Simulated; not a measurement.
Coupled-cluster diagnostics for the cluster B₂C₃ (the lowest singlet isomer of a short search).

Geometry of the singlet (r2SCAN-D4/def2-SVP):

| atom | x (Å) | y (Å) | z (Å) |
| --- | --- | --- | --- |
| B1 | 0.242 | -1.132 | 0.195 |
| B2 | -1.031 | -0.246 | -0.505 |
| C3 | -0.775 | 1.142 | -0.467 |
| C4 | 1.268 | -0.282 | 0.660 |
| C5 | 0.296 | 0.517 | 0.116 |

Correlated methods freeze 5 core orbitals. At PBE0-D4/def2-TZVP a broken-symmetry singlet of charge 0 lies 0.44 eV below the triplet, each at its own geometry. At PBE0-D4/def2-TZVP a broken-symmetry singlet of charge 0 lies 1.95 eV below the quintet, each at its own geometry. The structure comes from a short search, and lower isomers may exist.

Geometry of the charge 0 triplet (r2SCAN-D4/def2-SVP):

Cartesian coordinates in Å:
```
B 1.098 0.193 0.297
B -0.275 1.038 0.422
C -1.477 0.332 -0.126
C 0.932 -1.148 -0.350
C -0.277 -0.414 -0.244
```

Geometry of the charge 0 quintet (r2SCAN-D4/def2-SVP):

Cartesian coordinates in Å:
```
B 0.5729 0.5491 -0.9401
B 0.3524 -1.0344 -0.5650
C -0.7563 -1.0884 0.5106
C 0.2381 1.3603 0.3324
C -0.4071 0.2135 0.6622
```

Question: Estimate the CCSD(T) correlation energy, the shares of MP2 and (T), T1 and the reference's ⟨S²⟩ for: charge 0, singlet, own geometry in def2-TZVPP; charge 0, singlet, own geometry in def2-TZVPD; charge 0, triplet, own geometry in def2-TZVPP; charge 0, quintet, own geometry in def2-TZVPP; charge 1, doublet, vertical in def2-TZVPP; and the rough time on 2 threads of Arm Neoverse V1 on a shared host.

Answer: 
```tsv
state	basis	correlation (eV)	MP2 share (%)	(T) share (%)	T1	⟨S²⟩ (pure)	wall time	remarks
charge 0, singlet, own geometry	def2-TZVPP	-19.206	93.6	8.1	0.034	0.00 (0.00)	26 s	large T1, restricted SCF unstable
charge 0, singlet, own geometry	def2-TZVPD	-19.248	93.7	8.1	0.034	0.00 (0.00)	48 s	large T1, restricted SCF unstable
charge 0, triplet, own geometry	def2-TZVPP	-17.678	88.8	7.2	0.063	2.11 (2.00)	91 s	large T1
charge 0, quintet, own geometry	def2-TZVPP	-15.977	85.3	6.6	0.057	6.37 (6.00)	72 s	large T1, spin-contaminated
charge 1, doublet, vertical	def2-TZVPP	-16.478	85.7	7.4	0.072	1.79 (0.75)	69 s	flagged by the program, large T1, spin-contaminated
```
Customary marks for T1 are 0.02 (closed shells), 0.045 (open shells) and about 0.05 (3d metals). T1 exceeds 0.02 in 5 of 5 rows and 0.045 in 3; the higher it lies, the less the single-reference result can be trusted.
